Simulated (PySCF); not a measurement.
Isomers of C4H5F3SSi, one GFN2-xTB conformer each. Single-point energies are computed at PBE0/pcSseg-1 (PySCF, gas phase, no added dispersion term), electronic only.

```tsv
SMILES	GFN2-xTB relative energy (kJ/mol)
FCC(=C=S)[SiH2]C(F)F	163.2
FC(F)(F)C1=CSC[SiH2]1	43.7
C#C[SiH2]SCC(F)(F)F	126.7
C#C[Si@H](F)SCC(F)F	0.0
FC(F)=C(F)S[C@H]1C[SiH2]1	276.6
CC#C[Si@@H](S)C(F)(F)F	106.1
```

Conformers: `[F:1][CH2:2][C:3](=[C:4]=[S:5])[SiH2:6][CH:7]([F:8])[F:9]` with F1–C2–C3–C4 139°, C2–C3–Si6–C7 -175°, C3–Si6–C7–F8 67°; `[CH:1]#[C:2][SiH2:3][S:4][CH2:5][C:6]([F:7])([F:8])[F:9]` with C2–Si3–S4–C5 37°, Si3–S4–C5–C6 77°; `[CH:1]#[C:2][Si@H:3]([F:4])[S:5][CH2:6][CH:7]([F:8])[F:9]` with C2–Si3–S5–C6 149°, Si3–S5–C6–C7 76°, S5–C6–C7–F8 56°; `[F:1][C:2]([F:3])=[C:4]([F:5])[S:6][C@H:7]1[CH2:8][SiH2:9]1` with C2–C4–S6–C7 -31°, C4–S6–C7–C8 -135°; `[CH3:1][C:2]#[C:3][Si@@H:4]([SH:5])[C:6]([F:7])([F:8])[F:9]` with C3–Si4–S5–H 91°.

What does PBE0/pcSseg-1 give for the same structures?

```
                   SMILES  PBE0/pcSseg-1 E (Eh)  PBE0/pcSseg-1 (kJ/mol)  GFN2-xTB (kJ/mol)  point group
      C#C[Si@H](F)SCC(F)F           -1141.87403                     0.0                0.0           C1
    FC(F)(F)C1=CSC[SiH2]1           -1141.85778                    42.7               43.7      near Cs
   CC#C[Si@@H](S)C(F)(F)F           -1141.83760                    95.7              106.1           C1
      C#C[SiH2]SCC(F)(F)F           -1141.82306                   133.8              126.7           C1
     FCC(=C=S)[SiH2]C(F)F           -1141.79046                   219.4              163.2           C1
FC(F)=C(F)S[C@H]1C[SiH2]1           -1141.74830                   330.1              276.6           C1
```

Both levels put the same isomer lowest; measured from each level's own lowest isomer, the values differ by up to 56.2 kJ/mol (FCC(=C=S)[SiH2]C(F)F: 163.2 against 219.4). As drawn, the lowest has a C≡C bond and an Si–F bond, which the highest lacks; the highest has a three-membered ring and a C=C bond outside aromatic rings, which the lowest lacks.

Which frontier levels, dipoles and rotational constants go with these structures?

```tsv
SMILES	HOMO (eV, PBE0/pcSseg-1)	LUMO (eV)	dipole (D)	A, B, C (MHz)
C#C[Si@H](F)SCC(F)F	-7.41	-1.03	1.26	2424, 650.4, 586.9
FC(F)(F)C1=CSC[SiH2]1	-6.83	-1.01	3.04	2106, 799.9, 652.1
CC#C[Si@@H](S)C(F)(F)F	-7.74	-0.74	3.19	1304, 790.3, 568.1
C#C[SiH2]SCC(F)(F)F	-7.41	-0.84	2.42	1672, 836.8, 685.5
FCC(=C=S)[SiH2]C(F)F	-6.99	-2.61	2.02	1147, 847.1, 519.1
FC(F)=C(F)S[C@H]1C[SiH2]1	-6.49	-0.47	2.88	1726, 837.9, 676.4
```

As an exercise, what shares would exp(−E/RT) give at 1000 K from these electronic energies alone (no entropy, no degeneracies)?

RT = 8.314 kJ/mol: C#C[Si@H](F)SCC(F)F 99.4 %, FC(F)(F)C1=CSC[SiH2]1 0.6 %, CC#C[Si@@H](S)C(F)(F)F under 0.1 %, C#C[SiH2]SCC(F)(F)F under 0.1 %, FCC(=C=S)[SiH2]C(F)F under 0.1 %, FC(F)=C(F)S[C@H]1C[SiH2]1 under 0.1 %.

Time and hardware: 6 timed runs behind this (PBE0/pcSseg-1 NMR shielding; inputs of 14 atoms) needed 49 to 96 s of wall time each (median 58 s), on one thread of various Arm Neoverse and Intel Xeon processors. The hosts were shared, so the times are rough.
